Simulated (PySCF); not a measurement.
PySCF input file for Ga2(mu-H)2(Cl)4 (Cl₄Ga₂H₂), SMILES [Cl][GaH][Cl].[Cl][GaH][Cl] (of the two monomers; the molecule is their bridged dimer), neutral, multiplicity 1, PBE0/pcSseg-1. The structure is a stationary point at r2SCAN-D4/def2-SVP. The isomer is the one that the SMILES or the coordinates give; other isomers of the formula were not compared.

```python
import numpy as np
from pyscf import gto, scf, dft
from pyscf.prop.nmr import rks as nmr

mol = gto.M(
    atom='''
    Ga   -0.00000000   -0.00000000    1.26682305
    Ga    0.00000000    0.00000000   -1.26682305
    H     1.20453579    0.00000000    0.00000000
    Cl    0.00000000    1.88073541    2.26340905
    Cl    0.00000000   -1.88073541    2.26340905
    H    -1.20453579   -0.00000000   -0.00000000
    Cl   -0.00000000    1.88073541   -2.26340905
    Cl   -0.00000000   -1.88073541   -2.26340905
    ''',
    basis='pcSseg-1',
    charge=0,
    spin=0,
    max_memory=1600,
    verbose=3,
)
mf = dft.RKS(mol, xc='pbe0').density_fit(auxbasis='def2-universal-jkfit')
mf.grids.level = 3
mf.conv_tol = 1e-10
mf.max_cycle = 100
mf.kernel()
n = nmr.NMR(mf)
n.verbose = 2
n.max_cycle_cphf = 60
sigma = n.kernel()
print('atom   isotropic/ppm   span/ppm')
for i, s in enumerate(sigma):
    w = np.linalg.eigvalsh((s + s.T) / 2)
    print(f'{mol.atom_symbol(i):2s}{i + 1:3d} {w.mean():14.3f} {w[2] - w[0]:11.3f}')
```

It prints:

```
converged SCF energy = -5690.33485185443
atom   isotropic/ppm   span/ppm
Ga  1       1507.166     583.618
Ga  2       1507.166     583.618
H   3         25.561      13.664
Cl  4        951.753     208.463
Cl  5        951.753     208.463
H   6         25.561      13.664
Cl  7        951.753     208.463
Cl  8        951.753     208.463
```

Self-consistency was reached.

Cost: very roughly 50 core-seconds.
